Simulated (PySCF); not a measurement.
# Electron correlation in Pb²⁺ (lead, charge +2)

[Xe] 4f14 5d10 6s1 6p1, high-spin 3P determinant (an excited configuration). Calculation: PySCF 2.14, in aug-cc-pwCVTZ-DK3; the spin-free X2C one-electron Hamiltonian (Gaussian nucleus). Frozen: [Xe] 4f14 5d10; 2 electrons correlated.

With two correlated electrons CCSD is exact within the correlated space (frozen core and kept virtual orbitals).

| level | correlation energy (mhartree) |
| --- | --- |
| CCSD | -3.12 |

Diagnostics: T1 = 0.0020, D1 = 0.0031, largest double amplitude 0.022.

Spin-orbit coupling, absent here, splits the open shell strongly.

Cost of the coupled-cluster step: about 18 core-seconds, for 2 correlated electrons.
